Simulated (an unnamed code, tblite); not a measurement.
Cost and result up the ladder for GaMe2Ph (C8H11Ga) (20 atoms). The state is a singlet with charge 0. Geometry: PBE-D4/def2-SVP.

```xyz
20

Ga   -1.457    0.442   -0.388
C    -2.422   -0.608   -1.768
H    -2.278   -1.697   -1.617
H    -2.014   -0.364   -2.773
H    -3.508   -0.391   -1.783
C    -2.236    2.021    0.526
H    -1.501    2.850    0.590
H    -2.508    1.750    1.569
H    -3.150    2.394    0.024
C     0.375   -0.113    0.100
C     1.091    0.545    1.128
C     2.391    0.151    1.481
C     3.008   -0.913    0.802
C     2.320   -1.582   -0.224
C     1.017   -1.184   -0.566
H     0.623    1.387    1.666
H     2.930    0.676    2.286
H     4.029   -1.223    1.075
H     2.802   -2.417   -0.756
H     0.488   -1.724   -1.370
```

The unnamed code on 2 threads of AMD EPYC 7R13 on a shared host and a share (18 GiB) of an NVIDIA H100 80GB HBM3; xTB runs through tblite on one thread. Times are rough, summed over both states, and most runs start from the orbitals of an earlier one. PBE0-D4/def2-TZVP serves as the yardstick here, not as an exact answer. The other state is a doublet.

The xTB rows come from tblite. HOMO above LUMO, or a gap near zero within one spin, warns that the state may not be the lowest or that an electron is smeared out.

Raw xTB energies of ions are shifted by several eV.

```tsv
level	functions	vertical IE (eV)	difference from PBE0-D4/def2-TZVP (eV)	remarks
GFN1-xTB	63	13.22	4.32	–
GFN2-xTB	52	12.49	3.59	–
PBE0-D4/def2-TZVP (with forces)	362	8.90	0.00	–
PBE-D4/def2-TZVP	362	8.59	-0.31	gap within one spin near zero (+1 doublet)
B97M-V/def2-TZVP	362	8.66	-0.24	gap within one spin near zero (+1 doublet)
```

Problem. Estimate how long each takes.

Solution. PBE-D4/def2-TZVP 12 s; PBE0-D4/def2-TZVP (with forces) 21 s; B97M-V/def2-TZVP 24 s. On shared hardware such times vary by a factor of up to 3.
